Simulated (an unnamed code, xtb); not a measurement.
One start, two levels: C6H6O (intended: SMILES O1C=CC=CC=C1), flat, all ring bonds of one length.

```xyz
13

O      1.7314    -0.3141    -0.4775
C      1.0871     0.7199    -1.1712
C     -0.2273     1.1849    -1.0239
C     -1.2220     0.7307    -0.1465
C     -1.1480    -0.3007     0.8002
C     -0.0610    -1.1326     1.1034
C      1.2204    -1.1386     0.5347
H      1.6836     1.2264    -1.9197
H     -0.5120     2.0037    -1.6741
H     -2.1740     1.2448    -0.2083
H     -2.0504    -0.4784     1.3735
H     -0.2342    -1.8683     1.8800
H      1.9063    -1.8777     0.9296
```
Charge 0, spin multiplicity 1.

With GFN2-xTB as run in xtb the first stationary point (first-order saddle, 66i cm⁻¹; C2v, probably held by the symmetry of the start) lies 15.6 kcal/mol below the start; after following the imaginary mode down by a further 0.80 kcal/mol, the intended bonds are there; point group Cs.

Problem. What does PBE0-D3(BJ)/def2-TZVP, restricted in the unnamed code give from the same start?

Solution. The same connectivity: the first stationary point (first-order saddle, 127i cm⁻¹; C2v, probably held by the symmetry of the start) lies 16.0 kcal/mol below the start; after following the imaginary mode down by a further 3.89 kcal/mol, the intended bonds are there; point group Cs.
Bonds (Å): O1–C2 1.379, O1–C7 1.379, C2–C3 1.334, C2–H8 1.086, C3–C4 1.443, C3–H9 1.085, C4–C5 1.347, C4–H10 1.085, C5–C6 1.443, C5–H11 1.085, C6–C7 1.334, C6–H12 1.085, C7–H13 1.086; angles (°): C2–O1–C7 110.3, O1–C2–C3 122.8, O1–C2–H8 114.0, C3–C2–H8 123.1, C2–C3–C4 124.8, C2–C3–H9 116.9, C4–C3–H9 118.3, C3–C4–C5 124.2, C3–C4–H10 117.1, C5–C4–H10 118.4, C4–C5–C6 124.2, C4–C5–H11 118.4, C6–C5–H11 117.1, C5–C6–C7 124.8 (the first ones only).  Bonds are judged by distance (1.2 times the sum of covalent radii, 1.32 for bridging hydrogen, 1.5 where pieces are held stiffly; atoms across a flat four-ring of two O, N, S or halogen bridges, and doubly bridged s-block atoms, are not joined).
